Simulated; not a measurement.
Mulliken charges of C₂H₅BrClGa, SMILES `C[CH2][Ga]([Cl])[Br]` from r2SCAN/def2-TZVPP (PBE0-D4/def2-TZVP geometry).

```csv
atom,x (Å),y (Å),z (Å),charge (e)
C1,0.234,-1.176,0.691,-0.114
C2,0.539,0.279,0.369,-0.172
Ga3,-0.624,1.068,-0.995,0.532
Cl4,-2.181,-0.055,-1.948,-0.275
Br5,-0.449,3.233,-1.708,-0.258
H6,-0.784,-1.305,1.065,0.053
H7,0.917,-1.557,1.455,0.050
H8,0.334,-1.816,-0.189,0.053
H9,1.564,0.410,0.008,0.067
H10,0.450,0.918,1.253,0.067
```

**Question.** By hand: the dipole of these point charges (1 e Å = 4.8032 D).

**Answer.** Σ q r = (0.421, -0.319, 0.508) e Å, of length 0.733 e Å = 3.52 D.

**Question.** How does the dipole of the full density compare? (Best estimate.)

**Answer.** The calculation gave: (0.363, -0.250, 0.428) e Å, 2.95 D; the point charges give 1.19 times that, at 2° from its direction.

Point charges leave out the atoms' own dipoles, such as those of lone pairs, and Mulliken's split depends on the basis, so the two needn't agree.

Wall times of runs on this molecule (10 atoms): PBE0-D4/def2-TZVPP single point, 7 s; PBE0-D4/def2-TZVP relaxation, 89 s; PBE0-D4/def2-TZVP vibrational analysis, 5 min. They ran on 4 threads of Arm Neoverse V1. The hosts were shared, so the times are rough. The program was a development build.
